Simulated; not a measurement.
Results at the PBE0-D4/def2-TZVP geometry: ideal-gas entropy at 298 K and 1 bar (rigid rotor, harmonic PBE0-D4/def2-TZVP) 299 J/(mol·K); LUMO energy (PBE/def2-TZVPP) -1.92 eV; HOMO energy (PBE0/def2-TZVPP) -6.38 eV.

(1) Which molecule gave them?
A. `C1OC[Se]1`
B. `CC(=O)[SeH]`
C. `[SeH]C1CO1`
D. `[NH2][Al]1[NH][B]1Cl`

Answers

(1) A. The others give `[NH2][Al]1[NH][B]1Cl`: 339, -1.49, -6.41; `CC(=O)[SeH]`: 315, -1.83, -7.34; `[SeH]C1CO1`: 307, -1.00, -6.77.

Wall-clock times of runs on species here: PBE0-D4/def2-TZVP vibrational analysis (4 runs), 60 s to 2.4 min each. They ran on 2 threads of various AMD EPYC and Arm Neoverse processors. Shared hosts; development build.
